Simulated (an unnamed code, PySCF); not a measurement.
The unnamed code was given this input:
Unnamed-code input:
```yaml
crystal:
  periodic: [false, false, false]
  atoms:
    - {symbol: N, position_ang: [2.30611278, -0.37368377, 0.31850955]}
    - {symbol: C, position_ang: [0.90316781, -0.14061152, 0.11221571]}
    - {symbol: C, position_ang: [0.35524328, 1.05773136, 0.53014933]}
    - {symbol: C, position_ang: [-1.07583796, 1.26684553, 0.37770631]}
    - {symbol: C, position_ang: [-1.84035512, 0.27071353, -0.19415680]}
    - {symbol: C, position_ang: [-1.29183375, -0.92008430, -0.62417739]}
    - {symbol: C, position_ang: [0.13891277, -1.13258749, -0.47328697]}
    - {symbol: H, position_ang: [2.67176231, -0.99965113, -0.39248319]}
    - {symbol: H, position_ang: [2.82005029, 0.50174578, 0.29534185]}
    - {symbol: H, position_ang: [0.97376850, 1.83035100, 0.97826414]}
    - {symbol: H, position_ang: [-1.51633033, 2.20195286, 0.71122039]}
    - {symbol: H, position_ang: [-2.91550490, 0.43071945, -0.31162941]}
    - {symbol: H, position_ang: [-1.90147736, -1.69761168, -1.07526134]}
    - {symbol: H, position_ang: [0.58915985, -2.06376258, -0.80572037]}
basis:
  gaussian:
    orbitals: STO-3G
total_charge: -1
magnetization: {spin_polarized: true, initial_magnetization: 1}
correlation: {method: ccsd_t, electrons: outside_noble_gas}
accuracy: high
```

Task: Convert this to an input for PySCF.

Result: Several could match; the one computed here: 
```python
from pyscf import gto, scf, cc

mol = gto.Mole()
mol.atom = '''
    N     2.306113   -0.373684    0.318510
    C     0.903168   -0.140612    0.112216
    C     0.355243    1.057731    0.530149
    C    -1.075838    1.266846    0.377706
    C    -1.840355    0.270714   -0.194157
    C    -1.291834   -0.920084   -0.624177
    C     0.138913   -1.132587   -0.473287
    H     2.671762   -0.999651   -0.392483
    H     2.820050    0.501746    0.295342
    H     0.973769    1.830351    0.978264
    H    -1.516330    2.201953    0.711220
    H    -2.915505    0.430719   -0.311629
    H    -1.901477   -1.697612   -1.075261
    H     0.589160   -2.063763   -0.805720
'''
mol.basis = 'sto-3g'
mol.charge = -1
mol.spin = 1
mol.verbose = 4
mol.build()

mf = scf.UHF(mol)
mf.kernel()

mycc = cc.CCSD(mf, frozen=7)
mycc.kernel()
et = mycc.ccsd_t()
print('E(CCSD(T)) = %.10f' % (mycc.e_tot + et))
```

Both were run: the unnamed code gave -282.446443 Eh and PySCF -282.446443 Eh, 0.000 mEh apart.
